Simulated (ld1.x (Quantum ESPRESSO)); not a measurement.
Values are calculated unless marked as measured or tabulated.
**Pseudopotentials across the periodic table**

Generated with ld1.x 7.5 (TM, RRKJ, ultrasoft, PAW), atompaw 4.2 or ONCVPSP 4.0.1. The cutoff is in Ry: for ld1.x and atompaw files where the sum of valence levels is converged to 10 mRy in a Bessel basis, for ONCV files where the hardest occupied wave has 1 mHa per electron of residual kinetic energy. The error is the largest all-electron minus pseudo excitation energy over each file’s own four to seven test configurations (ionisations up to +4, promotions, holes and added fractions of an electron), all of which were solved. The labels leave out finer settings (local radius, basis sizes, second energies), which also bear on the numbers. Spin-polarised tests are not counted. The rows are a selection from randomly drawn settings: files with unsolved tests, undetermined cutoffs or missed reference levels are left out.

A true bound ghost makes a file unfit for plane-wave use even where its test errors are small: the radial tests pick states by their node count and pass the ghost by.

```csv
element,potential,cutoff (Ry),largest error (meV),bound ghosts
O,"TM, BLYP, scalar-relativistic, rc 0.65/1.10/1.00 (spd), local d, core correction yes, reference 2s2 2p4",160,+949,none
Ni,"TM semilocal, LDA (PZ), scalar-relativistic, rc 2.25/2.55/1.25 (spd), local p, core correction no, reference 3d8 4s1 4p1",160,-166,none
Ag,"PAW, LDA (PZ), scalar-relativistic, rc 1.35/1.70/1.25 (spd), local smoothed, core correction yes, reference 4s2 4p6 4d10 5s0.5 5p0.5",70,-35,none
Sn,"TM, revPBE, scalar-relativistic, rc 1.45/2.55 (sp), local smoothed, core correction no, reference 5s2 5p2",45,-132,"s, d"
Bi,"TM semilocal, LDA (PZ), scalar-relativistic, rc 1.55/2.10/1.50 (spd), local p, core correction no, reference 5d10 6s2 6p2.75",60,-26,none
Fr,"RRKJ, LDA (PZ), scalar-relativistic, rc 2.46/2.86/3.18 (spd), local d, core correction no, reference 6s2 6p6 6d0 7s0 7p0",18,+400,none
```

(1) Fill in the row for S: TM semilocal, PBE, non-relativistic, rc 1.10/1.55 (sp), local s, core correction no, reference 3s2 3p3.5.

(2) Fill in the row for O: PAW, LDA (PZ), scalar-relativistic, rc 0.95/1.25/1.40 (spd), local smoothed, core correction yes, reference 2s1 2p5.

(3) Fill in the row for Ga: PAW, PBE, scalar-relativistic, rc 1.85/2.40/2.35 (spd), local smoothed, core correction yes, reference 4s2 4p1.

Answers

(1) cutoff 60 Ry, largest error +229 meV, bound ghosts: none.

(2) cutoff 45 Ry, largest error -32 meV, bound ghosts: none.

(3) cutoff 8 Ry, largest error -204 meV, bound ghosts: none.

Cost: 9 timed runs behind this took 0.93 to 4.7 s of wall time each (median 2.3 s), on one thread (processor not recorded).
